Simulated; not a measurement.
Values are calculated unless marked as measured or tabulated.
Lu18+, configuration [Kr] 4d10 4f7 (the NIST ground configuration). Level of theory: Dirac Kohn-Sham, LB94 model potential, spin-unpolarised, spherical densities, finite nucleus; open shells fill j = l - 1/2 first; Fermi nuclear charge, rms radius 5.37 fm (a radial shooting solver on a logarithmic mesh with Libxc functionals).

Normalised radial functions P(r) = r R(r) (large component), r in bohr:

```
   r/bohr * 4s1/2 (the largest magnitude, 1.72, reaches the edge; | marks zero)
 0.002031                             |   *
 0.002327                             |   *
 0.002666                             |   *
  0.00303                             |    *
 0.003472                             |    *
 0.003946                             |     *
 0.004521                             |     *
 0.005138                             |     *
 0.005886                             |      *
  0.00669                             |      *
 0.007665                             |      *
 0.008781                             |      *
 0.009981                             |      *
  0.01143                             |     *
    0.013                             |     *
  0.01489                             |    *
  0.01692                             |   *
  0.01939                             | *
  0.02204                             |*
  0.02525                            *|
  0.02892                         *   |
  0.03287                       *     |
  0.03766                     *       |
   0.0428                   *         |
  0.04904                  *          |
  0.05574                  *          |
  0.06386                   *         |
  0.07258                     *       |
  0.08315                         *   |
  0.09526                             |*
   0.1083                             |     *
    0.124                             |          *
    0.141                             |              *
   0.1615                             |               *
   0.1836                             |              *
   0.2103                             |         *
    0.239                             |  *
   0.2739                      *      |
   0.3138             *               |
   0.3566       *                     |
   0.4086  *                          |
   0.4643  *                          |
    0.532     *                       |
   0.6046         *                   |
   0.6927               *             |
   0.7873                    *        |
    0.902                        *    |
    1.033                           * |
    1.175                            *|
    1.346                             *
    1.529                             *
    1.752                             *
    1.991                             *
    2.282                             *
    2.593                             *
    2.971                             *
```

4s1/2: eigenvalue -940.05 eV, 3 radial nodes at r = 0.0232, 0.0930, 0.249 bohr, <r> = 0.469 bohr, 90 % of the charge inside 0.672 bohr.

Cost: the run behind this needed 0.11 s of wall time on one thread (processor not recorded).
